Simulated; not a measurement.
Four-centre ligand exchange

Start structure (GaH5O, closed shell), relaxed at PBE0-D4/def2-TZVP:

```
atom    x (Å)    y (Å)    z (Å)
 Ga1  -0.5044   0.1606  -0.8143
  H2   0.3086  -0.9881  -1.5335
  H3   0.0768   1.6292  -0.8714
  H4  -2.0293  -0.0518  -0.5073
  H5   0.9763  -0.9858   1.0865
  O6   0.3407  -0.2677   1.1688
  H7   0.8312   0.5033   1.4713
```

The step: GaH₃ + H₂O → GaH₃O ([OH][GaH2]) + H₂; bonds formed: H2–H5; dative contacts that become bonds: Ga1–O6; bonds broken: Ga1–H2, H5–O6. Program: an electronic-structure code. Basis: def2-TZVPP and def2-QZVPP. Cores are frozen in the correlated methods. Filled d shells of the heavier atoms are correlated. The def2 sets are not built for correlating such inner shells, so the correlated values are less sure here. Extrapolation: Hartree–Fock as exp(−7.88 √X), correlation as X^−2.97. Energies below are by CCSD(T) at an estimated basis limit (MP2 extrapolated from triple and quadruple zeta, plus CCSD(T) − MP2 in triple zeta).

(1) What are the electronic barrier and the energy of the step, from the start structure to the end structure? (An estimate is asked for; the value comes from the calculation.)

The T1 diagnostic stays at or below 0.015.

## Answers

(1) By the calculation: Barrier 103.5 kJ/mol; step energy 1.9 kJ/mol (uphill); reverse barrier, their difference, 101.6 kJ/mol. Barrier and step energy count from the start structure, the reverse barrier from the end structure.

The saddle point: One imaginary mode of 1241i cm⁻¹.
```json
{"pair": "Ga1–O6", "start (Å)": "2.20", "saddle (Å)": "1.97", "end (Å)": "1.79"}
{"pair": "H2–H5", "start (Å)": "2.70", "saddle (Å)": "0.99", "end (Å)": "0.75"}
{"pair": "Ga1–H2", "start (Å)": "1.58", "saddle (Å)": "1.83", "end (Å)": "2.74"}
{"pair": "H5–O6", "start (Å)": "0.96", "saddle (Å)": "1.31", "end (Å)": "3.06"}
```

Zero-point energy (harmonic, PBE0-D4): ZPE is 117.3 kJ/mol at the start and 107.8 kJ/mol at the saddle, so the barrier goes from 103.5 to 94.1 kJ/mol.

The step is the kind of ligand exchange by which a precursor binds to a hydroxyl group, or is hydrolysed, in atomic layer deposition of oxides.

Labels in which every atom is bracketed show which atoms are joined, not bond orders.

For scale, one of the runs: CCSD(T)/def2-TZVPP, 149 basis functions, launched by `dft run in.yaml --threads 2 --pin off --events-out ev --progress --plain --max-ram 4352MiB`. Time: 24 s of wall clock on 2 CPU threads of an Arm Neoverse V1; the host was shared. Peak host memory: 0.95 GiB.
